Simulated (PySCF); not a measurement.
Db⁸¹⁺: ionisation energy

Db⁸¹⁺ [Ar] 3d6 [3d3/2^4 3d5/2^2, M_J = 4] → Db⁸²⁺ [Ar] 3d5 [3d3/2^4 3d5/2^1, M_J = 5/2], as a difference of total energies. All numbers are calculated (PySCF 2.14, the two-component X2C-1e Hamiltonian, in an uncontracted even-tempered set (14 s from 34 bohr⁻², ratio 2.8; 13 p from 44 bohr⁻², ratio 2.8; 8 d from 44 bohr⁻², ratio 2.8; 3 f from 150 bohr⁻², ratio 3)). Correlated levels: [Ne] frozen; the 58 highest virtual spinors dropped. "Screened" scales the spin-orbit matrix elements by Boettger's factors to mimic the two-electron term; Breit and QED terms are absent.

| method | ionisation energy (eV) |
| --- | --- |
| GHF (spin-free) | 11370.0 |
| GMP2 (spin-free) | 11371.1 |
| GHF (screened spin-orbit) | 11247.6 |
| GMP2 (screened spin-orbit) | 11247.4 |

Breit and QED terms and the two-electron picture change are absent.

The spin-free rows relax to the high-spin LS determinant and lack the spin-orbit shift.

The labels give the starting determinants; with spin-orbit coupling the two ends relaxed to ⟨J²⟩ = 20.00, ⟨L²⟩ = 14.30, ⟨S²⟩ = 2.83 and ⟨J²⟩ = 8.75, ⟨L²⟩ = 7.61, ⟨S²⟩ = 2.75.

For comparison: 11240 ± 160 eV (theoretical estimate listed by NIST; NIST Atomic Spectra Database, ionization energies).
